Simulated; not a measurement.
Results of a calculation; reference values are marked as such.
Ionisation of the seaborgium ion Sg3+, [Rn] 5f14 6d3, to Sg4+, [Rn] 5f14 6d2, under several functionals. Dirac Kohn-Sham, spin-unpolarised, spherical densities, point nucleus; open shells are shared between the two j in proportion to 2j + 1; a radial shooting solver on a logarithmic mesh with Libxc functionals.

functional                          E(Sg3+) (hartree)  Exc (hartree)  IE (eV)  -e(HOMO) (eV)  <r> HOMO (bohr)  IE error (eV)
Wu-Cohen GGA                              -40823.9172      -627.1019   34.555         28.362            2.020         -0.945
HCTH/407                                  -40844.9820      -648.7070   34.728         28.495            2.017         -0.772
RPBE                                      -40827.4835      -630.7009   34.359         28.171            2.029         -1.141
revPBE                                    -40827.1839      -630.3989   34.369         28.183            2.026         -1.131
PW91                                      -40829.2103      -632.4410   34.587         28.392            2.028         -0.913
B86b exchange with PBE correlation        -40828.6847      -631.9096   34.519         28.330            2.028         -0.981
exchange-only PBE                         -40819.5810      -622.7188   33.483         27.333            2.057         -2.017
SOGGA                                     -40816.0600      -619.1747   34.417         28.224            2.022         -1.083

NIST Atomic Spectra Database: 35.5 eV (semi-empirical). Closest: HCTH/407. The Delta-SCF values span 1.24 eV, the total energies 28.92 hartree. The highest occupied level is 6d5/2. Spin polarisation and multiplet splitting are left out, so open shells lie too high by an amount that depends on their filling. Sharing an open shell by 2j + 1 raises it above the true ground level by a part of the spin-orbit splitting, which enters the differences from NIST.

Beside tabulated values, note that spin-unpolarised runs miss the spin-polarisation part of the exchange energy of open shells.

Timing: 16 timed runs behind this took 0.22 to 0.25 s of wall time each (median 0.23 s), on one thread (processor not recorded).
